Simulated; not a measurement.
Cartesian coordinates (Å):
```xyz
4

O     -0.6423    -1.3018    -0.0096
S     -0.0743     0.0013    -0.0005
O     -0.5972     1.3231     0.0014
H      1.3138    -0.0226     0.0087
```
Charge +2, spin multiplicity 2.

Level of theory: frozen-core CCSD(T)/cc-pVTZ // PBE-D3(BJ)/def2-TZVP. The geometry is that of the parent before the electron was removed.

- HF energy: -546.70404 Ha (unrestricted and spin-contaminated: ⟨S²⟩ = 0.98, well above the value for a pure doublet)
- MP2 correlation energy: -0.59689 Ha

Problem. Estimate the CCSD correlation energy, the (T) correction, the total energy and the T1 diagnostic.

Solution. 
- CCSD correlation energy = -0.62307 Ha
- (T) correction = -0.03665 Ha
- CCSD(T) total energy = -547.36375 Ha
- T1 diagnostic = 0.047

The large T1 and the spin contamination show that the HF determinant is a poor reference for this dication, so the CCSD(T) energy should be treated with caution.
